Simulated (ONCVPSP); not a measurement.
# How hard is this cerium ONCV potential?

cerium (Ce), optimised norm-conserving Vanderbilt (ONCV), made with ONCVPSP 4.0.1 (LDA (Perdew-Zunger), scalar-relativistic). Core [Kr] 4d10, reference 4f1 5s2 5p6 (charge +3). Waves: 5s: rc 1.80 bohr, ncon 4, nbas 8, qcut 3.8 1/bohr, 2 projectors, debl 2.8 Ha; 5p: rc 2.15 bohr, ncon 3, nbas 8, qcut 6.2 1/bohr, 2 projectors, debl 1.2 Ha; d scattering state at 0.04 Ha: rc 2.15 bohr, ncon 3, nbas 7, qcut 4.2 1/bohr, 3 projectors, debl 3.4 Ha; 4f: rc 1.55 bohr, ncon 4, nbas 9, qcut 10.7 1/bohr, 2 projectors, debl 3.5 Ha. Local part: polynomial inside 1.25 bohr (lpopt 5, dvloc0 -1 Ha). Core correction: none.

In the p channel the program set the typed energies aside and used -1.694, 0.250 Ha. In the d channel the program set the typed energies aside and used 0.050, 3.450, 6.850 Ha.

Problem. For each optimised wave give the share of its norm inside rc, the residual kinetic energy above qcut (Ha) and the cutoffs (Ha) for errors of 10, 1, 0.1 and 0.01 mHa per electron.

Solution.

| wave | norm inside rc | residual KE | 10 mHa | 1 mHa | 0.1 mHa | 0.01 mHa |
| --- | --- | --- | --- | --- | --- | --- |
| 5s | 0.755 | 1.4e-02 | 8.0 | 46.5 | 56.5 | 76.6 |
| s projector 2 | 0.039 | 1.1e-02 | 7.2 | 17.5 | 51.4 | 65.1 |
| 5p | 0.796 | 7.2e-07 | 7.8 | 12.1 | 14.9 | 16.8 |
| p projector 2 | 0.061 | 1.4e-06 | 4.5 | 11.9 | 15.2 | 17.3 |
| d projector 1 | 0.075 | 1.8e-05 | 4.6 | 6.4 | 7.8 | 9.8 |
| d projector 2 | 0.077 | 3.0e-03 | 8.2 | 9.9 | 14.8 | 51.6 |
| d projector 3 | 0.063 | 3.2e-01 | 12.2 | 17.3 | 23.9 | 35.0 |
| 4f | 0.837 | 2.5e-05 | 43.3 | 49.5 | 54.1 | 89.5 |
| f projector 2 | 0.066 | 1.3e-04 | 43.8 | 51.3 | 59.8 | 167.6 |

The occupied waves need 50 Ha and 57 Ha for 1 and 0.1 mHa. Note: ghosts flagged at negative energy: s at -58.3 eV; GHOST(+) flagged for p at 68.6 eV, d at 331.4 eV. A true bound ghost makes a file unfit for plane-wave use.

Run time: the ONCVPSP run behind this took 6 s on one thread (processor not recorded).
